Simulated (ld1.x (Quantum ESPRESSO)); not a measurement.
# Configuration tests for Ga (Z = 31) (PAW)

```json
{"Element": "Ga (Z = 31)", "Generator": "ld1.x (Quantum ESPRESSO) 7.5", "Type": "PAW", "Functional": "PBEsol", "Relativity": "scalar-relativistic", "Frozen core": "[Ne]", "Valence charge": "21", "Reference configuration": "3s2 3p6 3d10 4s2 4p1", "Partial waves": "3s (bound): rcut 0.85, rcutus 1.05 bohr; 4s (bound): rcut 0.85, rcutus 1.05 bohr; 3p (bound): rcut 0.95, rcutus 1.00 bohr; 4p (bound): rcut 0.95, rcutus 1.00 bohr; 3d (bound): rcut 0.80, rcutus 1.10 bohr; 3d channel at -1 Ry: rcut 0.80, rcutus 1.10 bohr", "Local potential": "all-electron potential smoothed inside 0.90 bohr (lloc = -1)", "Core correction": "Bessel-smoothed model core inside 0.80 bohr", "Augmentation charge": "BESSEL, radius 0.90 bohr"}
```

Energies are relative to the spin-unpolarised reference configuration 3s2 3p6 3d10 4s2 4p1; without spin polarisation the order of configurations can differ from experiment.

Its overlap operator is not positive definite in a basis up to 400 Ry (lowest eigenvalue p -5228.50), so the file is unfit for use: the generalised eigenproblem breaks down once the basis is large enough, and its test numbers describe a broken file.

| valence configuration | charge | ΔE all-electron (eV) | error AE − PS (meV) |
| --- | --- | --- | --- |
| 3s2 3p6 3d10 4s2 4p0 | +1 | 5.679 | -1.0 |
| 3s2 3p6 3d10 4s1 4p0 | +2 | 26.815 | -9.7 |
| 3s2 3p6 3d10 4s0 4p0 | +3 | 57.936 | -71 |
| 3s1 3p6 3d10 4s2 4p1 | +1 | 157.353 | +154 |
| 3s2 3p6 3d10 4s2 4p1.3 | -0.3 | -0.531 | +0.2 |
| 3s2 3p6 3d10 4s2 4p0.5 | +0.5 | 2.027 | +0.1 |
| 3s2 3p6 3d9 4s2 4p1 | +1 | 27.710 | +60 |

Levels in the configuration 3s2 3p6 3d10 4s2 4p0.5:

```json
{"level": "3s", "all-electron (eV)": "-151.631", "pseudo (eV)": "-151.607"}
{"level": "3p", "all-electron (eV)": "-102.537", "pseudo (eV)": "-102.530"}
{"level": "3d", "all-electron (eV)": "-23.012", "pseudo (eV)": "-23.005"}
{"level": "4s", "all-electron (eV)": "-12.455", "pseudo (eV)": "-12.449"}
{"level": "4p", "all-electron (eV)": "-5.615", "pseudo (eV)": "-5.615"}
```

The ghost test of this file was not conclusive.

Cost: the calculation behind this needed 1.8 s of wall time on one thread (processor not recorded).
